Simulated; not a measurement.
Input (PBE0/def2-TZVP):

Input:
```yaml
crystal:
  periodic: [false, false, false]
  atoms:
    - {symbol: F, position_ang: [-1.02012856, -0.25279695, 0.03047619]}
    - {symbol: C, position_ang: [-0.03126398, 0.59606588, 0.00107136]}
    - {symbol: F, position_ang: [1.04097121, -0.14458031, -0.03119043]}
basis:
  gaussian:
    orbitals: def2-TZVP
hamiltonian:
  xc: {name: PBE0}
relax: {f_tol: 0.003, max_steps: 100}
```

End of the output:

```
mean field evaluation 1: about -6463.7106 eV, gradient 2.6e1 eV
mean field evaluation 2: about -6462.9153 eV, gradient 3.6e1 eV
mean field evaluation 4: about -6464.5605 eV, gradient 5.3e-1 eV
mean field evaluation 8: about -6464.5849 eV, gradient 2.9e-1 eV
mean field evaluation 16: about -6464.5850 eV, gradient 1.7e-5 eV
mean field -6464.58499898 eV, -237.5691168593 hartree, gradient 1.7e-5 eV, S^2 0.000000; 0 other end points of the search recorded, 0 dependent functions left out
the calculation of the forces begins
reference -6464.58501381 eV, -237.5691174045 hartree; 12, 12 occupied and 81, 81 virtual orbitals, 492 factors
relax step   1: F+E_penalty+E_count = -6464.58499898 eV  Δ(F+E_penalty+E_count) = +0.000e0 eV  max|allowed force component| = 3.764e-1 eV/Å  Δτ_max = 0.0000 Å  (25 SCF iters, accepted)
these checks for a lower state are left out or cut short: starts, cluster_reference, orbital_swaps, neighbouring_geometries, increment
integrals: 0.01 GiB planned
492 factors; their error is unknown
mean field: 0.20 GiB planned
mean field -6464.58730319 eV, -237.5692015374 hartree, gradient 1.7e-5 eV, S^2 0.000000; 0 other end points of the search recorded, 0 dependent functions left out
the calculation of the forces begins
reference -6464.58731803 eV, -237.5692020829 hartree; 12, 12 occupied and 81, 81 virtual orbitals, 492 factors
relax step   2: F+E_penalty+E_count = -6464.58730319 eV  Δ(F+E_penalty+E_count) = -2.304e-3 eV  max|allowed force component| = 1.950e-1 eV/Å  Δτ_max = 0.0041 Å  (30 SCF iters, accepted)
these checks for a lower state are left out or cut short: starts, cluster_reference, orbital_swaps, neighbouring_geometries, increment
integrals: 0.01 GiB planned
492 factors; their error is unknown
mean field: 0.20 GiB planned
mean field evaluation 32: about -6464.5879 eV, gradient 1.7e-5 eV
mean field -6464.58785863 eV, -237.5692219496 hartree, gradient 1.7e-5 eV, S^2 0.000000; 0 other end points of the search recorded, 0 dependent functions left out
the calculation of the forces begins
reference -6464.58787347 eV, -237.5692224951 hartree; 12, 12 occupied and 81, 81 virtual orbitals, 492 factors
relax step   3: F+E_penalty+E_count = -6464.58785863 eV  Δ(F+E_penalty+E_count) = -5.554e-4 eV  max|allowed force component| = 6.564e-3 eV/Å  Δτ_max = 0.0024 Å  (30 SCF iters, accepted)
these checks for a lower state are left out or cut short: starts, cluster_reference, orbital_swaps, neighbouring_geometries, increment
integrals: 0.01 GiB planned
492 factors; their error is unknown
mean field: 0.20 GiB planned
mean field -6464.58786031 eV, -237.5692220114 hartree, gradient 1.7e-5 eV, S^2 0.000000; 0 other end points of the search recorded, 0 dependent functions left out
the calculation of the forces begins
reference -6464.58787515 eV, -237.5692225569 hartree; 12, 12 occupied and 81, 81 virtual orbitals, 492 factors
relax step   4: F+E_penalty+E_count = -6464.58786031 eV  Δ(F+E_penalty+E_count) = -1.681e-6 eV  max|allowed force component| = 1.303e-3 eV/Å  Δτ_max = 0.0002 Å  (30 SCF iters, accepted)
integrals: 0.01 GiB planned
492 factors; their error is unknown
mean field: 0.20 GiB planned
mean field -6464.58786031 eV, -237.5692220114 hartree, gradient 1.7e-5 eV, S^2 0.000000; 1 other end points of the search recorded, 0 dependent functions left out
the calculation of the forces begins
reference -6464.58787515 eV, -237.5692225569 hartree; 12, 12 occupied and 81, 81 virtual orbitals, 492 factors
Total energy: -6464.58787515 eV, -237.5692225569 hartree
Atom 0 at    -1.014143    -0.250972     0.030297 Å, force    -0.000806     0.000611     0.000024 eV/Å
Atom 1 at    -0.031106     0.593054     0.001066 Å, force     0.000068    -0.001303    -0.000002 eV/Å
Atom 2 at     1.034827    -0.143393    -0.031006 Å, force     0.000738     0.000692    -0.000022 eV/Å
Dipole moment:     0.007493    -0.142855    -0.000257 e Å
```
